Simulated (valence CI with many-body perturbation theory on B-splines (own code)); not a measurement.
## Questions on Hs VI

Level of theory: configuration interaction combined with many-body perturbation theory (CI+MBPT): three valence electrons over a frozen Dirac-Fock core [Rn] 5f14, radial functions for each j: 7 s, 7 p, 8 d, 6 f, 4 g, 1 h, with the one-electron correlation potential Σ1, the two-electron term Σ2, the three-electron term Σ3, Breit, model QED; selected CI, second order for the rest, scaled by the run's own slope (own B-spline code, finite nucleus).

No measured levels were compared; by estimate terms of the open shell hold to 2 to 4 % of their energy, and close levels can change places; different configurations can be misplaced against each other by 1,000 to 8,000 cm⁻¹. Only levels of the ground parity were solved; by the run's estimate the other parity begins above the list, which can be wrong where configurations are misplaced.

Levels are named by their leading jj configuration (3d3/2^4 stands for four electrons in 3d with j = 3/2), which in mixed levels can hold well under half, so a name can repeat and another be missing.

Rates and lifetimes use the calculated energies. Strong lines usually hold to 10 to 20 %, long lifetimes can be off by a factor of two.

Problem. What is the ground level?

Solution. (6d3/2^3) J=3/2, composition 60 % 6d³ ⁴F + 29 % 6d³ ²D + 7 % 6d³ ²P, g = 0.627.

Problem. What is the ionisation energy?

Solution. 64.481 eV; NIST lists 64 ± 0.5 eV (semi-empirical).

Problem. How well does LS coupling describe the low levels?

Solution. Among the lowest 20 levels the leading LS term, summed over configurations, holds 57 % on average. For single configurations the figures are 55 % in LS and 78 % in jj coupling. Terms mix most in the J = 5/2 level at 44335 cm⁻¹, where the leading one holds 33 %.

Run time: the run behind this took 92 s on one thread of Arm Neoverse V1. The host was shared with other jobs.
